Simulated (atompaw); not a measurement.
# Logarithmic derivatives: Mo, PAW (atompaw)

molybdenum (Mo), PAW, made with atompaw 4.2.0.5 (LDA (PW92), scalar-relativistic). Core [Ar] 3d10, reference 4s2 4p6 4d4 5s0 5p0 (charge +2). Waves: 4s (bound): rc 1.20 bohr; 5s (bound, empty): rc 2.40 bohr; 4p (bound): rc 1.50 bohr; 5p (bound, empty): rc 1.75 bohr; 4d (bound): rc 2.40 bohr; 4d channel at -1.1 Ry: rc 2.40 bohr. Local part: bessel scheme, radius 2.30 bohr. Core correction: smooth core density matched at 1.70 bohr. Augmentation charge: sinc compensation charge, radius 2.20 bohr; PAW radius 2.40 bohr; waves and projectors: custom rrkj gramschmidtortho.

The phase is arctan(r·u′/u) with u = r·R(r), unwrapped; energies in Ry, scanned from -8 to 5 Ry. A pole is an energy at which the radial function vanishes at the test radius. The pseudo phase is shifted by a multiple of π to meet the all-electron one at the reference energy, and phase errors are pseudo minus all-electron; the curves can meet again beyond the range given. Levels narrower than the energy grid can be missing from the lists of poles.

Q: For each channel, where are the poles, and over which energies does the pseudopotential scatter like the atom?

A:

| channel | radius (bohr) | reference energy (Ry) | poles, all-electron | poles, pseudo | unbroken range about the reference energy with phases within 0.05 rad | phase error 1 Ry above the reference energy (rad) |
| --- | --- | --- | --- | --- | --- | --- |
| s | 2.40 | -1.32 | -6.01, 2.49 | -6.01, 2.21 | below 3.9 | -0.008 |
| p | 2.40 | -0.94 | -4.01, 3.89 | -4.01, 4.01 | the whole range | +0.003 |
| d | 2.40 | -1.55 | -0.89 | -0.89 | below 2.0 | +0.000 |

Phases in the s channel:

```csv
E (Ry),all-electron,pseudo
-8.00,1.385,1.384
-7.76,1.379,1.378
-7.52,1.372,1.371
-7.28,1.363,1.362
-7.04,1.352,1.350
-6.80,1.334,1.333
-6.56,1.301,1.299
-6.32,1.182,1.179
-6.08,-1.417,-1.417
-5.84,-1.687,-1.688
-5.60,-1.734,-1.736
-5.36,-1.758,-1.759
-5.12,-1.775,-1.776
-4.88,-1.790,-1.791
-4.64,-1.804,-1.805
-4.40,-1.818,-1.820
-4.16,-1.833,-1.835
-3.92,-1.850,-1.852
-3.68,-1.869,-1.871
-3.44,-1.891,-1.893
-3.20,-1.916,-1.918
-2.96,-1.947,-1.949
-2.72,-1.986,-1.988
-2.48,-2.034,-2.036
-2.24,-2.098,-2.100
-2.00,-2.186,-2.188
-1.76,-2.312,-2.313
-1.52,-2.501,-2.501
-1.28,-2.786,-2.787
-1.04,-3.181,-3.182
-0.80,-3.599,-3.603
-0.56,-3.925,-3.932
-0.32,-4.144,-4.152
-0.08,-4.289,-4.298
0.16,-4.389,-4.399
0.40,-4.461,-4.471
0.64,-4.515,-4.526
0.88,-4.558,-4.569
1.12,-4.592,-4.604
1.36,-4.620,-4.634
1.60,-4.645,-4.659
1.84,-4.666,-4.682
2.08,-4.684,-4.702
2.32,-4.702,-4.721
2.56,-4.717,-4.739
2.80,-4.732,-4.757
3.04,-4.746,-4.774
3.28,-4.759,-4.792
3.52,-4.772,-4.810
3.76,-4.786,-4.830
4.00,-4.800,-4.851
4.24,-4.814,-4.875
4.48,-4.828,-4.904
4.72,-4.844,-4.939
4.96,-4.862,-4.982
```

The atompaw run behind this took 2.2 s (wall time) on one thread (processor not recorded).
